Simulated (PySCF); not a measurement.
Geometry:
```tsv
atom	x (Å)	y (Å)	z (Å)
Ru1	0.512	-0.035	-0.814
C2	-0.770	0.049	1.061
C3	-2.257	0.174	1.107
C4	-0.015	-1.154	1.097
C5	1.372	-0.852	1.106
C6	1.495	0.581	1.083
C7	0.187	1.132	1.052
H8	-2.596	1.087	0.596
H9	-2.614	0.219	2.148
H10	-2.736	-0.686	0.620
H11	-0.437	-2.155	1.019
H12	2.188	-1.572	1.137
H13	2.426	1.145	1.108
H14	-0.059	2.193	1.054
C15	2.019	0.136	-1.883
O16	2.982	0.270	-2.491
C17	-0.489	1.057	-1.925
O18	-1.130	1.767	-2.560
O19	-0.122	-1.723	-1.731
H20	-0.094	-1.619	-2.687
```

Geometry: PBE0-D3(BJ)/def2-SVP; GIAO absolute shieldings from PySCF 2.14.0 with density-fitted response routines, gas phase, scalar relativity only through the core potential, averaged over equivalent atoms.

At PBE0/pcSseg-1 (def2-TZVP on Ru) (267 basis functions, 100 s wall time on 1 thread of an Arm Neoverse V2, shared host):
| atoms | σ (ppm) |
| --- | --- |
| C15/C17 | -41.3 |
| C4/C7 | 78.1 |
| C2 | 80.6 |
| C5/C6 | 98.4 |
| C3 | 169.9 |
| H12/H13 | 26.34 |
| H11/H14 | 26.37 |
| H8/H9/H10 | 28.99 |
| H20 | 36.99 |
| O16/O18 | -82.2 |
| O19 | 561.8 |

Q: What do these become at KT2/pcSseg-1 (def2-TZVP on Ru)?

A: 
```json
{"atoms": "C15/C17", "σ at KT2/pcSseg-1 (def2-TZVP on Ru)": "-15.6", "change": "+25.7"}
{"atoms": "C4/C7", "σ at KT2/pcSseg-1 (def2-TZVP on Ru)": "84.1", "change": "+6.0"}
{"atoms": "C2", "σ at KT2/pcSseg-1 (def2-TZVP on Ru)": "83.5", "change": "+2.9"}
{"atoms": "C5/C6", "σ at KT2/pcSseg-1 (def2-TZVP on Ru)": "102.4", "change": "+4.0"}
{"atoms": "C3", "σ at KT2/pcSseg-1 (def2-TZVP on Ru)": "168.1", "change": "-1.8"}
{"atoms": "H12/H13", "σ at KT2/pcSseg-1 (def2-TZVP on Ru)": "26.28", "change": "-0.06"}
{"atoms": "H11/H14", "σ at KT2/pcSseg-1 (def2-TZVP on Ru)": "26.39", "change": "+0.02"}
{"atoms": "H8/H9/H10", "σ at KT2/pcSseg-1 (def2-TZVP on Ru)": "28.87", "change": "-0.12"}
{"atoms": "H20", "σ at KT2/pcSseg-1 (def2-TZVP on Ru)": "35.67", "change": "-1.32"}
{"atoms": "O16/O18", "σ at KT2/pcSseg-1 (def2-TZVP on Ru)": "-61.8", "change": "+20.4"}
{"atoms": "O19", "σ at KT2/pcSseg-1 (def2-TZVP on Ru)": "493.0", "change": "-68.8"}
```

The largest change is at O19 (oxygen bonded to Ru, H). Cost: 267 basis functions, 100 s wall time on 1 thread of an Arm Neoverse V2, shared host. The order of the carbon signals changes between the two levels.

Ru is described by an effective core potential, so it has no shielding of its own here; spin–orbit effects on the atoms bonded to it, which can be large, are absent, and the values of these neighbours are rough. The averaged C atoms aren't alike in the static structure (σ from 58 to 98 ppm); the average presumes fast exchange among these sites.
